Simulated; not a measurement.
Consider the redistribution: `N[SiH2][SiH](N)F` + `O=C[SiH2][SiH2]F` → `N[SiH](F)[SiH2]F` + `N[SiH2][SiH2]C=O`.

Program: an electronic-structure code. Geometries: PBE0-D4/def2-TZVP. ΔE: electronic, gas phase. CCSD(T)/CBS is the MP2 limit (def2-TZVPP, def2-QZVPP) plus CCSD(T) − MP2 in def2-TZVPP, frozen cores. DFT in def2-TZVPP. B3LYP here is the variant with VWN-RPA as its local correlation; programs differ in this. One conformer a species, not always the lowest.

| level | ΔE (kJ/mol) | difference from CCSD(T)/CBS |
| --- | --- | --- |
| PBE-D4 | -0.4 | -3.3 |
| r2SCAN-D4 | -0.7 | -3.6 |
| PBE0-D4 | 1.0 | -1.9 |
| B3LYP-D4 | 1.5 | -1.4 |
| ωB97M-V | 3.6 | 0.7 |
| B2PLYP | 1.1 | -1.8 |
| r2SCAN | -1.0 | -3.9 |
| B3LYP | -0.7 | -3.6 |
| HF/def2-TZVPP | 1.8 | -1.1 |
| MP2/def2-TZVPP | 3.2 | 0.3 |
| CCSD/def2-TZVPP | 3.6 | 0.7 |
| CCSD(T)/def2-TZVPP | 3.7 | 0.8 |
| HF/def2-QZVPP | 1.3 | -1.6 |
| MP2/def2-QZVPP | 2.6 | -0.3 |
| HF/CBS(def2) | 1.3 | -1.6 |
| MP2/CBS(def2) | 2.5 | -0.4 |
| CCSD(T)/CBS | 2.9 | 0 |

Largest T1 diagnostic among the species: 0.015.

CCSD(T)/CBS has its own doubt, a few kJ/mol and more with outer-core shells, so smaller differences from it don't rank the levels.

Wall times of runs on species here (10 to 12 atoms): PBE-D4/def2-TZVPP single point (4 runs), 2.3 to 6.5 s each; CCSD(T)/def2-TZVPP single point (4 runs), 2.3 to 4.2 min each. They ran on 4 threads of Arm Neoverse V1 or Arm Neoverse V2. The hosts were shared, so the times are rough. The program was a development build.
